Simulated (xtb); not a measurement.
Intended: FGe, doublet, geometry from GFN2-xTB, atoms displaced at random by about 0.06 Å a coordinate, GFN2-xTB (xtb).

The xtb input:
```
$ xtb mol.xyz --gfn 2 --chrg 0 --uhf 1 --ohess --alpb dso --json

# file mol.xyz
2

Ge     0.02080559    -0.04821822    -0.29291702
F      0.03713867     0.02964001     1.43469512
```

It wrote (shortened):

```
   ID    Z sym.   atoms
    1   32 Ge     1
    2    9 F      2

           -------------------------------------------------
          |                Calculation Setup                |
           -------------------------------------------------

########################################################################
[ERROR] Program stopped due to fatal error
-2- Could not setup defaults
-1- solv_model_loadInternalParam: solvent: 'dso' is not parametrized
########################################################################
```

Problem. Why isn't this the intended calculation, and what should change?

Solution. The solvent name is misspelt. The program stops before any SCF cycle: `-1- solv_model_loadInternalParam: solvent: 'dso' is not parametrized`. Mend: a solvent from the ALPB list, or none as in the mended run.
```diff
-$ xtb mol.xyz --gfn 2 --chrg 0 --uhf 1 --ohess --alpb dso --json
+$ xtb mol.xyz --gfn 2 --chrg 0 --uhf 1 --ohess --json
```
The mended run converges to -6.67530 Eh.
